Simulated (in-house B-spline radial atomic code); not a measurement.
Whole-atom quantities along the 74-electron series, configuration 1s2 2s2 2p6 3s2 3p6 3d10 4s2 4p6 4d10 4f14 5s2 5p6 5d3/2(4) 5d5/2(2). Breit and QED terms are first order and not part of the total energy; the density at the nucleus is averaged over the nuclear charge. Computed with an all-electron radial atomic-structure program (B-spline basis): Dirac-Hartree-Fock, jj configuration that fills j = l - 1/2 first, finite nuclei.

```
  ion   Z  E/Z² (Eh)  Σ<r²> (bohr²)  n(0)/Z³ (bohr⁻³)  Lamb diamagnetic shielding (ppm)  repulsion over attraction  Breit energy (eV)  self-energy (eV)  vacuum polarisation (eV)
 Os2+  76      -2.99          41.96            3.4866                           10096.8                    0.14734             503.64            422.49                   -78.364
 Ir3+  77    -3.0098         36.963            3.6357                             10305                    0.14623             527.28            444.58                   -83.673
 Pt4+  78    -3.0295         33.237            3.7844                           10514.9                    0.14505             551.75            467.66                   -89.301
 Au5+  79    -3.0491         30.276             3.945                           10726.6                    0.14383             577.07            491.75                   -95.286
 Hg6+  80    -3.0687         27.828            4.1092                           10940.4                    0.14256             603.26            516.92                   -101.64
 Tl7+  81    -3.0883         25.753            4.2877                           11156.5                    0.14127             630.35             543.2                   -108.39
 Pb8+  82    -3.1078          23.96            4.4713                           11374.9                    0.13995             658.34            570.65                   -115.56
 Bi9+  83    -3.1273         22.389            4.6671                           11595.9                    0.13862             687.28            599.31                   -123.18
Po10+  84    -3.1467         20.997            4.8652                           11819.4                    0.13727             717.18            629.23                   -131.27
At11+  85    -3.1661         19.753             5.102                           12045.9                    0.13591             748.09            660.47                   -139.92
Rn12+  86    -3.1855         18.633            5.2733                           12274.8                    0.13454             779.96            693.05                   -148.95
```

**Question.** With what power of Z does the column «self-energy (eV)» change over this range?

**Answer.** A fit of the logarithm of its size against log Z from Z = 76 to 86 has slope 4.00. One-loop self-energy scales as Z⁴F(Zα), where F varies slowly.

Run times: 11 timed runs behind this needed 0.98 to 2.9 s of wall time each (median 1.2 s), on one thread (processor not recorded).
